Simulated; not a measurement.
Charge is removed step by step from the 3d5/2 level of Se+, starting from [Ar] 3d(3/2: 4, 5/2: 6) 4s2 4p3. Calculated with a radial shooting solver on a logarithmic mesh with Libxc functionals: Dirac Kohn-Sham, PBE, spin-unpolarised, spherical densities, point nucleus; open shells fill j = l - 1/2 first. At the starting occupation the eigenvalue is -63.080 eV. Estimate the energy to remove one whole electron from this level, the eigenvalue at the end, and how far E(n) bends from a straight line.

Answer. Delta-SCF 75.166 eV; final eigenvalue -87.733 eV; the deviation from the straight line is -3.083 eV at 0.5 electron removed, the largest on the grid computed. Slater's transition state (half an electron removed) gives 75.047 eV. Integrating minus the eigenvalue over the occupation (Janak's theorem) gives 75.166 eV. The mean slope of the eigenvalue, de/dn, is 24.7 eV per electron.

Cost: 5 timed runs behind this took 0.14 to 0.15 s of wall time each (median 0.14 s), on one thread (processor not recorded).
